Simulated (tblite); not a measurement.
Species: C4H7FO3.
SMILES with atom numbers: `[F:1][CH2:2][O:3][CH:4]1[O:5][CH2:6][CH2:7][O:8]1` (hydrogens: H9, H10 on C2; H11 on C4; H12, H13 on C6; H14, H15 on C7)

Computed with GFN2-xTB (tblite), gas phase: L-BFGS steps from a force-field or distance-geometry start until the largest atomic force falls under 0.01 eV/Å.

The end geometry, which sets the zero of energy:
```
atom  x, y, z in Å
F1      3.0548    0.0087   -0.6720
C2      2.2753   -0.0643    0.4568
O3      1.1128    0.6441    0.2999
C4      0.1783    0.0534   -0.5970
O5     -0.8422    0.9390   -0.8123
C6     -1.7457    0.7697    0.2715
C7     -1.4776   -0.6748    0.7447
O8     -0.3714   -1.0943   -0.0460
H9      2.8393    0.4031    1.2706
H10     2.0986   -1.1357    0.6385
H11     0.6754   -0.1920   -1.5440
H12    -2.7533    0.9239   -0.1146
H13    -1.5271    1.4966    1.0594
H14    -2.3048   -1.3567    0.5400
H15    -1.2169   -0.7125    1.8065
```

Problem. These geometries come from the run, each turned onto the end geometry. Order them by energy, lowest first.
A.
```
atom  x, y, z in Å
F1      2.9725   -0.0899   -0.7854
C2      2.3468   -0.0005    0.4330
O3      1.1384    0.6394    0.3245
C4      0.1874    0.0099   -0.5284
O5     -0.8287    0.8914   -0.7806
C6     -1.7253    0.7715    0.3148
C7     -1.5937   -0.7114    0.6945
O8     -0.3672   -1.1104    0.0787
H9      2.9778    0.6216    1.0767
H10     2.2686   -1.0332    0.8071
H11     0.6783   -0.2786   -1.4679
H12    -2.7147    1.0597   -0.0371
H13    -1.4067    1.4331    1.1279
H14    -2.3958   -1.3257    0.2682
H15    -1.5421   -0.8688    1.7760
```
B.
```
atom  x, y, z in Å
F1      3.0297   -0.1827   -0.8091
C2      2.4089    0.0079    0.4002
O3      1.2095    0.6636    0.2691
C4      0.1947    0.0173   -0.4846
O5     -0.8139    0.9151   -0.7226
C6     -1.7492    0.7686    0.3343
C7     -1.6364   -0.7154    0.6812
O8     -0.3411   -1.0686    0.2065
H9      3.0543    0.6700    0.9871
H10     2.3127   -0.9882    0.8570
H11     0.6143   -0.3133   -1.4459
H12    -2.7271    1.0579   -0.0418
H13    -1.4707    1.4008    1.1807
H14    -2.3783   -1.3097    0.1378
H15    -1.7118   -0.9152    1.7519
```
C.
```
atom  x, y, z in Å
F1      3.0224    0.0297   -0.7072
C2      2.2916   -0.0222    0.4544
O3      1.0933    0.6256    0.3024
C4      0.1702    0.0092   -0.5868
O5     -0.8435    0.8971   -0.8281
C6     -1.7089    0.7761    0.2919
C7     -1.5309   -0.6952    0.7192
O8     -0.3919   -1.1241   -0.0143
H9      2.8541    0.5224    1.2225
H10     2.1830   -1.0926    0.6955
H11     0.6823   -0.2742   -1.5136
H12    -2.7158    1.0166   -0.0422
H13    -1.3922    1.4539    1.0914
H14    -2.3725   -1.3242    0.4263
H15    -1.3457   -0.7899    1.7907
```
D.
```
atom  x, y, z in Å
F1      3.0634    0.0396   -0.6814
C2      2.2841   -0.0332    0.4474
O3      1.1099    0.6525    0.2790
C4      0.1754    0.0243   -0.5911
O5     -0.8520    0.8948   -0.8304
C6     -1.7204    0.7717    0.2871
C7     -1.5115   -0.6881    0.7364
O8     -0.3614   -1.1080    0.0082
H9      2.8368    0.4564    1.2559
H10     2.1220   -1.1041    0.6431
H11     0.6701   -0.2528   -1.5309
H12    -2.7319    0.9866   -0.0535
H13    -1.4233    1.4768    1.0698
H14    -2.3397   -1.3415    0.4512
H15    -1.3260   -0.7668    1.8110
```
E.
```
atom  x, y, z in Å
F1      2.9414   -0.2786   -0.8664
C2      2.4109    0.0289    0.3625
O3      1.2508    0.7566    0.2422
C4      0.2116    0.0440   -0.3980
O5     -0.8228    0.8938   -0.7070
C6     -1.7650    0.7695    0.3491
C7     -1.6511   -0.7202    0.6621
O8     -0.2664   -0.9600    0.4600
H9      3.1417    0.6615    0.8754
H10     2.2459   -0.9369    0.8622
H11     0.6123   -0.3881   -1.3308
H12    -2.7367    1.0753   -0.0272
H13    -1.4512    1.3811    1.2032
H14    -2.2150   -1.3194   -0.0662
H15    -1.9108   -0.9994    1.6811
```

Solution. D (0.002 eV), C (0.009 eV), A (0.024 eV), B (0.054 eV), E (0.099 eV).

In the order of the answer:

```csv
step,E above end (eV),largest force (eV/Å),rms force component (eV/Å),rms distance from end (Å),rms bond change (Å),bond most changed (Å)
62,0.002,0.02,0.008,0.065,0.001,C4–O8 +0.002
44,0.009,0.10,0.037,0.094,0.001,C7–H15 -0.003
31,0.024,0.13,0.043,0.189,0.003,C6–C7 -0.007
23,0.054,0.12,0.047,0.267,0.005,C6–C7 -0.015
7,0.099,0.17,0.048,0.377,0.008,C4–O8 +0.018
```

What follows is the cost of the whole relaxation. Hardware: Arm Neoverse N1, one thread, shared host. Cost: 0.65 s.
